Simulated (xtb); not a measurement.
C2H7Al (SMILES [CH3][AlH][CH3]), singlet, at a GFN2-xTB geometry (such geometries of metal compounds can be far from the true shape); GFN2-xTB run with xtb.

Starting point, a job that works:

Input for xtb:
```
$ xtb mol.xyz --gfn 2 --chrg 0 --uhf 0 --json

# file mol.xyz
10

Al     0.35298301    -0.09679108    -0.29438078
C     -0.54675057    -1.67224407     0.52286895
H     -0.14101575    -2.60677352     0.11529983
H     -1.62818961    -1.69634184     0.34377780
H     -0.42176746    -1.72806399     1.61066284
C     -0.04540479     1.83461833    -0.02902321
H      0.68048984     2.45884494    -0.56521044
H     -0.00927651     2.14534959     1.02183624
H     -1.03660266     2.12796203    -0.39441129
H      1.52051514    -0.41693876    -1.26807926
```

It converges to -8.88454 Eh.

Edit:
```diff
-H     -0.00927651     2.14534959     1.02183624
+Hh    -0.00927651    2.14534959    1.02183624
```

What happens when this is run?

The element symbol of atom 8 was typed as Hh. The program stops before any SCF cycle: `-1- Error: Cannot map symbol to atomic number`.

Edit:
```diff
-$ xtb mol.xyz --gfn 2 --chrg 0 --uhf 0 --json
+$ xtb mol.xyz --gfn 2 --chrg 0 --uhf 0 --alpb heexane --json
```

What happens when this is run?

The solvent name is misspelt. The program stops before any SCF cycle: `-1- solv_model_loadInternalParam: solvent: 'heexane' is not parametrized`.

Edit:
```diff
-H     -0.00927651     2.14534959     1.02183624
+H    -0.00927651    2.14534959
```

What does the program do after this edit?

The z coordinate of atom 8 was lost. The program stops before any SCF cycle: `-1- Error: Could not parse coordinates from xyz file`.

Edit:
```diff
-H     -1.62818961    -1.69634184     0.34377780
+H    -0.70896643   -1.67585874    0.49600528
```

What does the program do after this edit?

Atom 4 was placed far too close to atom 2. The run ends without an error, but with the wrong result: 2.43265 Eh against -8.88454 Eh for the correct input (11.32 Eh). Signs: gap 4.24 eV in place of 4.80 eV; gradient norm 73.670 Eh/bohr in place of 0.000 Eh/bohr.
